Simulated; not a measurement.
Ligand exchange: C2H7N + C2H8O2Si2 → C2H7NO + C2H8OSi2

Species: C2H7N (ethanamine) `CCN`, singlet; C2H8O2Si2 `C=C[SiH](O)[SiH2]O`, singlet; C2H7NO (ethanolamine) `NCCO`, singlet; C2H8OSi2 `C=C[SiH2][SiH2]O`, singlet. The partners trade H for OH: C–H and Si–OH bonds give way to C–OH and Si–H.

Shapes, held fixed at every level: PBE0-D4/def2-TZVP. Flexible molecules stand in one conformer, not always the lowest. Programs: an electronic-structure code. Electronic energies: no zero-point or thermal term.

Q: Estimate ΔE of this reaction.

A: The highest level, CCSD(T)/CBS estimate, gives ΔE = +166.9 kJ/mol; the levels span +155.0 to +166.9. The column of differences is taken from that level and isn't an error. No measured value is set beside it here. The CBS estimate extrapolates MP2 from def2-TZVPP and def2-QZVPP and adds CCSD(T) − MP2 in the triple-zeta set, cores frozen.

```json
{"level": "HF/def2-TZVPP", "kind": "Hartree–Fock", "ΔE (kJ/mol)": "+166.5", "less CCSD(T)/CBS estimate": "-0.4"}
{"level": "PBE-D4/def2-TZVPP", "kind": "GGA", "ΔE (kJ/mol)": "+155.0", "less CCSD(T)/CBS estimate": "-11.9"}
{"level": "r2SCAN-D4/def2-TZVPP", "kind": "meta-GGA", "ΔE (kJ/mol)": "+163.9", "less CCSD(T)/CBS estimate": "-3.0"}
{"level": "wB97M-V/def2-TZVPP", "kind": "range-separated hybrid", "ΔE (kJ/mol)": "+164.4", "less CCSD(T)/CBS estimate": "-2.5"}
{"level": "B2PLYP/def2-TZVPP", "kind": "double hybrid", "ΔE (kJ/mol)": "+166.3", "less CCSD(T)/CBS estimate": "-0.6"}
{"level": "CCSD/def2-TZVPP", "kind": "coupled cluster or CI", "ΔE (kJ/mol)": "+164.8", "less CCSD(T)/CBS estimate": "-2.1"}
{"level": "CCSD(T)/CBS estimate", "kind": "coupled cluster or CI", "ΔE (kJ/mol)": "+166.9", "less CCSD(T)/CBS estimate": "0.0"}
```

Run times: 23 of the runs behind this (inputs of 10 to 14 atoms) took 1.2 s to 4.9 min of wall time each (median 5.5 s), on 2 to 4 threads of AMD EPYC 7R13 or Intel Xeon at 2.6 GHz (where recorded), plus one NVIDIA H100 GPU for 6 of the runs. Some hosts and some GPUs were shared, so the times are rough. The program was a development build.
